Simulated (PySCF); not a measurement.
**¹⁹F chemical shifts**

[PySCF 2.14: geometry from GFN2-xTB; shieldings: GIAO PBE0/pcSseg-1; in vacuum; a single conformation; equivalent nuclei averaged; non-relativistic Hamiltonian]

Shieldings were converted by a linear fit to measured shifts: ¹⁹F: δ = 146.13 − 0.903σ +14.6 on sp3 carbon (rms 6.0 ppm, 223 shifts, 7.0 ppm with the 5 outliers that the fit left out vs CFCl3, solution or neat liquid). Occasional misses reach two or three times the rms, and more in compound classes unlike the fitted ones.

(1) Give the ¹⁹F shifts of `FC(F)(F)Cc1ccc[nH]1`, `C=C(CCC#N)C(F)(F)F`, `C#C[C@H](NC)C(F)=C(F)F`, `C#C[C@@H](/C=N/C)C(F)(F)F`.

(2) Order these by ¹⁹F shift, lowest first.
A. COC(OC)OC(F)F
B. FC/C=N\[SiH3]
C. FC(F)(F)Cc1ccc[nH]1
D. C/C(=C\C(F)(F)F)CC#N

Answers

(1) 
```csv
compound,environment,δ (ppm)
FC(F)(F)Cc1ccc[nH]1,fluorine of a CF3 group (×3),-68.8
C=C(CCC#N)C(F)(F)F,fluorine of a CF3 group (×3),-71.7
[CH:1]#[C:2][C@H:3]([NH:4][CH3:5])[C:6]([F:7])=[C:8]([F:9])[F:10],F9: vinylic fluorine,-100.6
[CH:1]#[C:2][C@H:3]([NH:4][CH3:5])[C:6]([F:7])=[C:8]([F:9])[F:10],F10: vinylic fluorine,-118.4
[CH:1]#[C:2][C@H:3]([NH:4][CH3:5])[C:6]([F:7])=[C:8]([F:9])[F:10],F7: vinylic fluorine,-170.6
C#C[C@@H](/C=N/C)C(F)(F)F,fluorine of a CF3 group (×3),-66.5
```

(2) B (-224.5 ppm, fluorine on an sp3 carbon), A (-92.2 ppm, fluorine of a CF2 group), C (-68.8 ppm, fluorine of a CF3 group), D (-58.6 ppm, fluorine of a CF3 group).

Timing: 8 timed runs behind this (PBE0/pcSseg-1 NMR shielding; inputs of 11 to 17 atoms) took 16 to 59 s of wall time each (median 29 s), on one thread of various AMD EPYC and Arm Neoverse processors. The hosts were shared with other jobs, which can slow a run.
